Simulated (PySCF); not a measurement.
**[Gd(CO)]3+ at several levels of theory**

Computed with PySCF 2.14.0 (density fitting, no spin-orbit coupling) at the geometry relaxed with PBE0:

```xyz
3
[Gd(CO)]3+ (singlet in the valence; each metal's 4f electrons, 7 of them, lie in its core potential, out of spins and levels)
Gd    0.0000    0.0000   -0.5821
C     0.0000    0.0000    2.0085
O     0.0000    0.0000    3.1196
```

```csv
level,basis,state,HOMO (eV),gap (eV),charge on Gd1 (e),population of f-type functions on Gd1 (polarisation alone where 4f lies in the core),dipole about the centre of mass (D),largest force component (eV/Å)
PBE0,"Gd lcecp-1-SVP with ECP53, C def2-SVP, O def2-SVP",singlet,-28.75,7.39,2.65,0.01,1.92,0.00
PBE0,"Gd lcecp-1-TZVP with ECP53, C def2-TZVP, O def2-TZVP",singlet,-28.63,7.33,2.69,0.01,1.82,0.65
```

In the lcecp rows the 4f levels are missing from HOMO and gap, and the state counts the valence alone.

Charges are Mulliken's, which hang on the basis. The relaxation used the grid (50, 194), these runs (75, 302) or, all-electron (x2c bases, spin-free X2C Hamiltonian), (99, 590).

A further run in the first row's basis gives HOMO (eV) -26.94, gap (eV) 4.60, charge on Gd1 (e) 2.59, population of f-type functions on Gd1 (polarisation alone where 4f lies in the core) 0.01, dipole about the centre of mass (D) 1.39, largest force component (eV/Å) 2.28. Which level was it?
A. TPSSh
B. BLYP

B. The others give HOMO -27.83 eV (TPSSh).

In the first row's basis the gap widens with exact exchange: 4.6 eV for BLYP (none); 6.1 to 7.4 eV for TPSSh, PBE0 (a fixed share).

An lcecp potential fixes the number of 4f electrons, so in runs with it no electron can move into or out of that shell.

Timing: one of the runs behind this, made with PySCF (3 atoms in its input), took 1.8 s on 2 threads of Arm Neoverse V1. The host was shared with other jobs.
